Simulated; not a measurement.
Species: neutral bohrium. Configuration: [Hg] 5f14 6p5 6d5 7s2 7d1 (not the ground configuration).

All-electron calculation, scalar-relativistic Kohn-Sham, XLYP, spin-polarised, spherical densities, finite nucleus; open shells are filled with parallel spins first (spin-orbit coupling, left out, can overturn this in heavy ions); Fermi nuclear charge, rms radius 5.97 fm (estimated from 0.836 A^(1/3) + 0.57 fm). Program: a radial shooting solver on a logarithmic mesh with Libxc functionals.

Energy parts (hartree):
| part | energy |
|---|---|
| total | -41481.5504 |
| kinetic | 52908.0136 |
| electron-nucleus | -108729.6686 |
| Hartree | 14968.2803 |
| exchange-correlation | -628.1758 |

Orbitals (lengths in bohr, moments of r in powers of bohr; <r^-3> diverges for s and p1/2):
\begin{tabular}{lrrrrrr}
orbital & occ. & eigenvalue (hartree) & <r^2> & <r^4> & <1/r> & <r^-3> \\ \hline
1s up & 1 & -6243.523 & 0.0001649 & 8.305e-08 & 166.9 & - \\
1s down & 1 & -6243.520 & 0.0001649 & 8.305e-08 & 166.9 & - \\
2s up & 1 & -1243.249 & 0.002412 & 0.00001043 & 39.42 & - \\
2s down & 1 & -1243.242 & 0.002412 & 0.00001043 & 39.42 & - \\
2p up & 3 & -963.6901 & 0.002396 & 0.00001160 & 29.47 & 93270 \\
2p down & 3 & -963.6837 & 0.002396 & 0.00001160 & 29.47 & 93270 \\
3s up & 1 & -328.8979 & 0.01559 & 0.0003688 & 14.21 & - \\
3s down & 1 & -328.8949 & 0.01559 & 0.0003688 & 14.21 & - \\
3p up & 3 & -253.7478 & 0.01808 & 0.0005118 & 11.50 & 24060 \\
3p down & 3 & -253.7446 & 0.01808 & 0.0005118 & 11.50 & 24060 \\
3d up & 5 & -203.5113 & 0.01533 & 0.0004074 & 10.43 & 2257 \\
3d down & 5 & -203.5065 & 0.01533 & 0.0004074 & 10.43 & 2257 \\
4s up & 1 & -91.48112 & 0.06995 & 0.006969 & 6.229 & - \\
4s down & 1 & -91.47482 & 0.06995 & 0.006968 & 6.229 & - \\
4p up & 3 & -67.10991 & 0.08630 & 0.01076 & 5.191 & 6834 \\
4p down & 3 & -67.10399 & 0.08630 & 0.01076 & 5.191 & 6833 \\
4d up & 5 & -47.97089 & 0.09307 & 0.01312 & 4.661 & 600.6 \\
4d down & 5 & -47.96410 & 0.09306 & 0.01311 & 4.662 & 600.6 \\
4f up & 7 & -29.52009 & 0.08547 & 0.01240 & 4.313 & 140.4 \\
4f down & 7 & -29.51364 & 0.08546 & 0.01239 & 4.313 & 140.4 \\
5s up & 1 & -22.67059 & 0.2756 & 0.1055 & 2.927 & - \\
5s down & 1 & -22.65579 & 0.2756 & 0.1055 & 2.927 & - \\
5p up & 3 & -14.67835 & 0.3640 & 0.1871 & 2.434 & 1875 \\
5p down & 3 & -14.66539 & 0.3639 & 0.1869 & 2.433 & 1874 \\
5d up & 5 & -7.88193 & 0.4776 & 0.3379 & 2.063 & 142.2 \\
5d down & 5 & -7.86773 & 0.4765 & 0.3354 & 2.065 & 142.3 \\
5f up & 7 & -1.65911 & 0.8125 & 1.190 & 1.575 & 21.52 \\
5f down & 7 & -1.62609 & 0.7952 & 1.128 & 1.587 & 21.85 \\
6s up & 1 & -3.91933 & 1.233 & 2.154 & 1.281 & - \\
6s down & 1 & -3.85340 & 1.217 & 2.097 & 1.292 & - \\
6p up & 3 & -1.93794 & 1.956 & 5.623 & 0.9856 & 326.1 \\
6p down & 2 & -1.83520 & 1.937 & 5.552 & 0.9947 & 335.0 \\
6d up & 5 & -0.43298 & 4.508 & 34.89 & 0.6478 & 12.91 \\
6d down & 0 & -0.32836 & 5.027 & 46.58 & 0.6259 & 12.07 \\
7s up & 1 & -0.47429 & 7.757 & 90.28 & 0.4825 & - \\
7s down & 1 & -0.40535 & 8.553 & 112.4 & 0.4580 & - \\
7d up & 1 & -0.02371 & 119.3 & 23420 & 0.1181 & 0.2191 \\
\end{tabular}

The highest occupied level is 7d up at -0.645 eV. The configuration is held as typed, so some empty levels lie below it. Spin moment in Bohr magnetons: 7. The density falls to 0.001 e/bohr^3 at r = 4.44 bohr. Summed over all electrons, <r^2> = 192.2 bohr^2, which gives a Langevin (diamagnetic) susceptibility term of -152 x 10^-6 cm^3/mol.

Time and hardware: the run behind this took 0.52 s (wall time) on one thread (processor not recorded).
